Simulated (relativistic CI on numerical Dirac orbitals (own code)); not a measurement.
# Forbidden transitions in Mt V

Calculated at this level of theory: Dirac-Coulomb-Breit CI, separate exchange-only KLI orbitals for each configuration, QED by a radiative potential, valence Slater integrals scaled by 0.85, P86 correlation energy added to each configuration (own radial code, finite nucleus).

Configurations in the expansion (outside the closed core [Xe] 4f14 5d10 5f14 6s2): 6p6 6d5, 6p6 6d4 7s, 6p6 6d4 7p, 6p6 6d4 6f, 6p6 6d3 7s 7p, 6p6 6d4 7d, 6p6 6d4 8s, 6p6 6d4 8p, 6p5 6d6, 6p6 6d3 6f 7s, 6p6 6d4 9s, 6p6 6d4 8d, 6p6 6d4 7f, 6p6 6d4 5g, 6p6 6d4 9p, 6p6 6d4 9d, 6p6 6d3 7p 8s, 6p6 6d3 5g 7p, 6p6 6d3 7s2, 6p6 6d2 7s2 7p, 6p6 6d2 6f 7s2, 6p6 6d2 7s2 7d, 6p6 6d2 7s2 8s, 6p6 6d2 7s2 8p, 6p6 6d3 7s 8s, 6p6 6d2 7s 7p 8s, 6p6 6d2 6f 7s 8s, 6p6 6d2 7s 7d 8s, 6p6 6d2 7s 8s2, 6p6 6d2 7s 8s 8p, 6p6 6d3 7p2, 6p6 6d2 7s 7p2, 6p6 6d2 7p3, 6p6 6d2 6f 7p2, 6p6 6d2 7p2 7d, 6p6 6d2 7p2 8s, 6p6 6d2 7p2 8p. Double excitations out of closed p, d and f shells are left out; levels of such configurations are missing from the list, as are those of other unlisted configurations, and high levels can miss mixing partners.

```csv
λ vac (nm),Lower,Upper,Type,A (s⁻¹),log gf
237.30,6p6 6d5 6S_5/2 [1],6p6 6d5 2G_9/2 [23],E2,5.66e+00,-7.32
254.37,6p6 6d5 6S_5/2 [1],6p6 6d5 4P_3/2 [19],M1,1.72e+01,-7.18
287.02,6p6 6d5 6S_5/2 [1],6p6 6d4 7s 6D_7/2 [16],E2,6.28e+00,-7.21
292.60,6p6 6d5 6S_5/2 [1],6p6 6d4 7s 4F_9/2 [15],E2,8.21e+00,-6.98
305.70,6p6 6d5 6S_5/2 [1],6p6 6d5 2D_3/2 [14],M1,2.01e+01,-6.95
317.31,6p6 6d5 6S_5/2 [1],6p6 6d5 2D_5/2 [13],M1,2.87e+01,-6.59
344.83,6p6 6d4 7s 4P_1/2 [2],6p6 6d4 7s 2P_1/2 [22],M1,7.40e+01,-6.58
377.16,6p6 6d5 6S_5/2 [3],6p6 6d5 4P_3/2 [19],M1,5.32e+01,-6.34
399.79,6p6 6d5 6S_5/2 [1],6p6 6d4 7s 6D_3/2 [8],M1,2.38e+01,-6.64
400.43,6p6 6d5 6S_5/2 [3],6p6 6d5 4D_7/2 [18],M1,1.18e+01,-6.64
416.64,6p6 6d4 7s 4P_1/2 [2],6p6 6d5 4D_1/2 [17],M1,4.96e+01,-6.59
465.16,6p6 6d5 6S_5/2 [1],6p6 6d5 4G_7/2 [5],M1,3.35e+01,-6.06
465.72,6p6 6d5 4P_3/2 [4],6p6 6d4 7s 2P_1/2 [22],M1,1.39e+02,-6.04
468.35,6p6 6d5 4P_3/2 [4],6p6 6d5 2F_5/2 [21],M1,2.37e+01,-6.33
484.45,6p6 6d5 4G_7/2 [5],6p6 6d5 2G_9/2 [23],M1,3.53e+01,-5.91
498.20,6p6 6d5 4P_3/2 [4],6p6 6d5 4P_3/2 [19],M1,6.67e+01,-6.00
519.72,6p6 6d5 6S_5/2 [1],6p6 6d5 4P_3/2 [4],M1,8.06e+01,-5.88
523.71,6p6 6d5 4G_7/2 [5],6p6 6d5 2F_5/2 [21],M1,2.37e+01,-6.23
534.30,6p6 6d5 6S_5/2 [3],6p6 6d5 2D_5/2 [13],M1,1.42e+02,-5.44
566.11,6p6 6d5 4G_11/2 [7],6p6 6d5 2G_9/2 [23],M1,1.12e+01,-6.27
610.66,6p6 6d5 4D_5/2 [6],6p6 6d5 2F_5/2 [21],M1,4.72e+01,-5.80
614.47,6p6 6d5 4G_7/2 [5],6p6 6d5 4D_7/2 [18],M1,2.29e+01,-5.98
646.19,6p6 6d5 4G_11/2 [7],6p6 6d5 2I_11/2 [20],M1,5.75e+01,-5.36
712.49,6p6 6d5 4G_9/2 [9],6p6 6d5 2I_11/2 [20],M1,1.09e+01,-6.00
737.71,6p6 6d5 4D_5/2 [6],6p6 6d5 4D_7/2 [18],M1,1.32e+01,-6.06
751.88,6p6 6d4 7s 4P_1/2 [2],6p6 6d4 7s 6D_3/2 [8],M1,4.34e+01,-5.83
781.31,6p6 6d5 6S_5/2 [1],6p6 6d5 6S_5/2 [3],M1,6.71e+01,-5.43
843.44,6p6 6d5 4G_9/2 [9],6p6 6d5 4D_7/2 [18],M1,2.02e+01,-5.76
875.85,6p6 6d5 6S_5/2 [3],6p6 6d5 4D_5/2 [6],M1,2.63e+01,-5.74
1149.6,6p6 6d5 6S_5/2 [3],6p6 6d5 4G_7/2 [5],M1,9.78e+00,-5.81
```

Terms are leading LS components. Brackets give the number of a level in order of energy, since labels repeat. The list gives strong lines, with weight on those to low levels, among the lowest 400 of 9786 levels, so that lines to higher ones, which can be the strongest, are missing. Levels whose partners in the same complex of configurations lie outside the list can be far off, and so can their lines. Rates are taken at the computed energies, electric ones in the length gauge.

At this charge configurations can still be misplaced by up to about 7 % of their energy. Levels and lines within the n = 5 or 6 shells can be off by up to 10 % or somewhat more, and those that change n by about 2 %, since core polarisation is missing.

LS names give the leading component of a level, which can be under half, so a name can repeat, a term be missing and a line seem to break the LS rules.

Timing: the run behind this took 16 s of wall time on one thread of Arm Neoverse V1. The host was shared with other jobs.
